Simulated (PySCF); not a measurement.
Isomers of [C7H7]+, one conformer each; single-point electronic energies without zero-point terms and without any empirical dispersion term.

Level: PBE0/pcSseg-1 in PySCF, non-relativistic, each on one gas-phase PBE0-D3(BJ)/def2-SVP geometry that isn't relaxed in the solvent. The solvent is an IEF-PCM continuum (Bondi radii, 1.10 Å for H, scaled by 1.2). The model holds no explicit solvent molecules, cavitation or dispersion.

```csv
isomer,"relative energy, gas (kJ/mol)"
`c1ccc[cH+]cc1`,0.0
`c1c([CH2+])cccc1`,41.2
```

Task: How do the relative energies look in water (ε = 78.36)?

Result: 
| isomer | relative energy, solvent (kJ/mol) | E(solvent) − E(gas) (kJ/mol) |
| --- | --- | --- |
| `c1ccc[cH+]cc1` | 0.0 | -221.5 |
| `c1c([CH2+])cccc1` | 38.8 | -223.9 |

The order is unchanged. `c1c([CH2+])cccc1` gains most from the continuum. The gains span 2.4 kJ/mol, the gas-phase energies 41.2 kJ/mol.

Timing: 4 timed runs behind this (PBE0/pcSseg-1 NMR shielding; inputs of 14 atoms) took 12 to 34 s of wall time each, on one thread of AMD EPYC 7B13 (where recorded). Some hosts were shared, so the times are rough.
